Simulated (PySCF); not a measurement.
Geometries of 3 isomers of C3H7FSi, from PBE0-D3(BJ)/def2-SVP geometry optimisation, gas phase (PySCF 2.14.0). One conformer each, no zero-point energy, no frequencies.

Question: Which is lowest in electronic energy at this level?
A.
```xyz
12
angstrom
C      2.154    0.409   -0.257
C      1.380    0.012    0.758
C      0.156   -0.838    0.631
Si    -1.317    0.299    0.387
F     -2.696   -0.569    0.413
H      1.966    0.083   -1.285
H      3.011    1.066   -0.093
H      1.613    0.375    1.766
H     -0.009   -1.458    1.527
H      0.216   -1.515   -0.237
H     -1.226    0.971   -0.939
H     -1.389    1.305    1.484
```
B.
```xyz
12
angstrom
F      0.604    2.238   -0.166
C      0.552    0.956    0.311
C     -0.772    0.214    0.059
C     -0.242   -1.240    0.010
Si     1.423   -0.517   -0.551
H      0.779    0.974    1.394
H     -1.577    0.414    0.785
H     -1.140    0.517   -0.936
H     -0.800   -1.933   -0.634
H     -0.173   -1.681    1.017
H      1.493   -0.328   -2.031
H      2.718   -1.066   -0.045
```
C.
```xyz
12
angstrom
F      0.206    1.912   -1.951
Si    -0.034    1.305   -0.459
C     -1.128   -0.203   -0.238
C     -0.042   -0.680    0.771
C      1.207    0.098    0.262
H     -0.371    2.465    0.417
H     -1.125   -0.832   -1.142
H     -2.157   -0.129    0.140
H     -0.303   -0.351    1.790
H      0.090   -1.773    0.813
H      1.947    0.396    1.017
H      1.719   -0.466   -0.535
```

Answer: C. That is `F[SiH]1CCC1`, 11.1 kcal/mol below the next.

```
          SMILES               atoms numbered as above      E (Eh)  relative (kcal/mol)  relative (kJ/mol)  dipole (D)
     F[SiH]1CCC1   [F:1][SiH:2]1[CH2:3][CH2:4][CH2:5]1  -507.30453                  0.0                0.0        1.71
     C=CC[SiH2]F    [CH2:1]=[CH:2][CH2:3][SiH2:4][F:5]  -507.28686                 11.1               46.4        1.52
F[C@H]1CC[SiH2]1  [F:1][C@H:2]1[CH2:3][CH2:4][SiH2:5]1  -507.22560                 49.5              207.2        1.78
```

As drawn, the lowest has an Si–F bond, which the highest lacks.

Run times: 3 timed runs behind this (PBE0-D3(BJ)/def2-SVP geometry optimisation; inputs of 12 atoms) took 31 to 73 s of wall time each, on one thread of Arm Neoverse V1 (where recorded). Some hosts were shared, so the times are rough.
